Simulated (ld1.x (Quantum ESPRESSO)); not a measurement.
**Tc: TM pseudisation with PBE, scalar-relativistic reference atom.**

```
Element                 : Tc (Z = 43)
Generator               : ld1.x (Quantum ESPRESSO) 7.5
Type                    : norm-conserving Troullier–Martins (Kleinman–Bylander form)
Functional              : PBE
Relativity              : scalar-relativistic
Frozen core             : [Ar] 3d10
Valence charge          : 15
Reference configuration : 4s2 4p6 4d5 5s1.75 5p0.25
Partial waves           : 4s (bound): rc 1.45 bohr; 4p (bound): rc 1.05 bohr; 4d (bound): rc 1.25 bohr
Local potential         : all-electron potential smoothed inside 0.80 bohr (lloc = -1)
Core correction         : none
```

Occupied shells without a wave of their own: 5p, 5s. They enter only through the test configuration that unscreens the potential.

All-electron outer shells of the reference configuration (PBE, scalar-relativistic, ld1.x):

| shell | level (eV) | outermost node (bohr) | outermost maximum (bohr) |
| --- | --- | --- | --- |
| 3p | -416.37 | 0.16 | 0.36 |
| 3d | -250.27 | – | 0.31 |
| 4s | -73.77 | 0.50 | 0.95 |
| 4p | -45.73 | 0.51 | 1.03 |
| 4d | -7.03 | 0.50 | 1.27 |
| 5s | -5.29 | 1.28 | 2.72 |
| 5p | -1.60 | 1.45 | 3.63 |

Task: Does the generator finish with these settings?

Result: No. ld1.x (Quantum ESPRESSO) 7.5 stopped with "run_pseudo: Errors in PS-KS equation": the pseudo-atom solver did not find the valence states with the expected number of nodes, which is the usual sign of a ghost state. Before that it printed "Warning: n=2, l=0 expected 1 nodes, found 2".

Timing: the calculation behind this lasted 2.1 s of wall time on one thread (processor not recorded).
